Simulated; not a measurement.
Results of a calculation; reference values are marked as such.
Task: The mean radii <r> (bohr) of the occupied orbitals of an atom or ion are listed with their occupations. Level of theory: non-relativistic Kohn-Sham, LDA (Slater exchange, Perdew-Wang correlation), spin-unpolarised, spherical densities, point nucleus (a radial shooting solver on a logarithmic mesh with Libxc functionals).

| orbital | occ. | <r> |
|---|---|---|
| 1s | 2 | 0.01609 |
| 2s | 2 | 0.06727 |
| 2p | 6 | 0.05670 |
| 3s | 2 | 0.1670 |
| 3p | 6 | 0.1583 |
| 3d | 10 | 0.1369 |
| 4s | 2 | 0.3524 |
| 4p | 6 | 0.3507 |
| 4d | 10 | 0.3445 |
| 4f | 14 | 0.3258 |
| 5s | 2 | 0.6635 |
| 5p | 3 | 0.6763 |

Name the element and its charge.

Result: Z = 94, plutonium, charge +29: Pu29+ in [Kr] 4d10 4f14 5s2 5p3. The 1s radius gives Z: for a bare nucleus <r> = 1.5/Z, 0.01596 bohr for Z = 94, and screening makes it slightly larger (0.01609 here). The occupations add up to 65, and the charge is Z minus that.

The run behind this took 0.11 s of wall time on one thread (processor not recorded).
